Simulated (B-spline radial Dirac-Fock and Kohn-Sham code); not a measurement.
The computed values come from a radial finite-basis atomic code: relaxed Dirac-Fock hole states (ΔSCF) with Breit and QED corrections and a finite nucleus. Free neutral atoms.

Task: Order these X-ray lines by photon energy, lowest first.
A. Er Mγ
B. Pd Lℓ
C. Rn Mα1
D. K Kα1
E. Ag Lη
F. Rb Lα1

Result: A (1638.2 eV), F (1695.8 eV), B (2501.4 eV), C (2663.5 eV), E (2804.5 eV), D (3313.7 eV).
